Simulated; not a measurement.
Re4+, configuration [Xe] 4f14 5d3. Calculated with a radial shooting solver on a logarithmic mesh with Libxc functionals: Dirac Kohn-Sham, PBEsol, spin-unpolarised, spherical densities, finite nucleus; open shells fill j = l - 1/2 first; Fermi nuclear charge, rms radius 5.3698 fm.

Unscreened Slater integrals over Kohn-Sham orbitals (eV). Large and small components are both included. Empty in this configuration: 5d5/2.

\begin{tabular}{lr}
integral & value \\ \hline
F0(5d3/2,5d3/2) & 15.571 \\
F2(5d3/2,5d3/2) & 8.2294 \\
F0(5d3/2,4f7/2) & 19.848 \\
F2(5d3/2,4f7/2) & 4.9132 \\
G3(5d3/2,4f7/2) & 1.6654 \\
G5(5d3/2,4f7/2) & 1.3070 \\
F0(5d3/2,5p3/2) & 17.379 \\
F2(5d3/2,5p3/2) & 8.8385 \\
G1(5d3/2,5p3/2) & 10.834 \\
G3(5d3/2,5p3/2) & 6.7267 \\
F0(5d3/2,4f5/2) & 19.879 \\
F2(5d3/2,4f5/2) & 4.8455 \\
G1(5d3/2,4f5/2) & 1.8078 \\
G3(5d3/2,4f5/2) & 1.6197 \\
F0(5d3/2,5d5/2) & 15.383 \\
F2(5d3/2,5d5/2) & 8.1296 \\
G2(5d3/2,5d5/2) & 8.1219 \\
G4(5d3/2,5d5/2) & 5.4185 \\
F0(4f7/2,4f7/2) & 42.964 \\
F2(4f7/2,4f7/2) & 20.891 \\
F4(4f7/2,4f7/2) & 13.205 \\
F6(4f7/2,4f7/2) & 9.5284 \\
F0(4f7/2,5p3/2) & 24.725 \\
F2(4f7/2,5p3/2) & 7.7787 \\
G2(4f7/2,5p3/2) & 3.2489 \\
G4(4f7/2,5p3/2) & 2.6680 \\
F0(4f7/2,4f5/2) & 43.274 \\
F2(4f7/2,4f5/2) & 21.043 \\
F4(4f7/2,4f5/2) & 13.302 \\
G2(4f7/2,4f5/2) & 20.957 \\
G4(4f7/2,4f5/2) & 13.250 \\
G6(4f7/2,4f5/2) & 9.5615 \\
F0(4f7/2,5d5/2) & 19.420 \\
F2(4f7/2,5d5/2) & 4.6859 \\
F4(4f7/2,5d5/2) & 2.2238 \\
G1(4f7/2,5d5/2) & 1.7302 \\
G3(4f7/2,5d5/2) & 1.5559 \\
G5(4f7/2,5d5/2) & 1.2252 \\
F0(5p3/2,5p3/2) & 20.173 \\
F2(5p3/2,5p3/2) & 10.912 \\
F0(5p3/2,4f5/2) & 24.781 \\
F2(5p3/2,4f5/2) & 7.6940 \\
G2(5p3/2,4f5/2) & 3.1489 \\
G4(5p3/2,4f5/2) & 2.5983 \\
F0(5p3/2,5d5/2) & 17.103 \\
F2(5p3/2,5d5/2) & 8.6056 \\
G1(5p3/2,5d5/2) & 10.402 \\
G3(5p3/2,5d5/2) & 6.4605 \\
F0(4f5/2,4f5/2) & 43.590 \\
F2(4f5/2,4f5/2) & 21.202 \\
F4(4f5/2,4f5/2) & 13.403 \\
F0(4f5/2,5d5/2) & 19.450 \\
F2(4f5/2,5d5/2) & 4.6205 \\
F4(4f5/2,5d5/2) & 2.1792 \\
G1(4f5/2,5d5/2) & 1.6645 \\
G3(4f5/2,5d5/2) & 1.5093 \\
G5(4f5/2,5d5/2) & 1.1911 \\
F0(5d5/2,5d5/2) & 15.204 \\
F2(5d5/2,5d5/2) & 8.0428 \\
F4(5d5/2,5d5/2) & 5.3657 \\
\end{tabular}

The run behind this took 0.24 s of wall time on one thread of Arm Neoverse N1. The host was shared, so the time is rough.
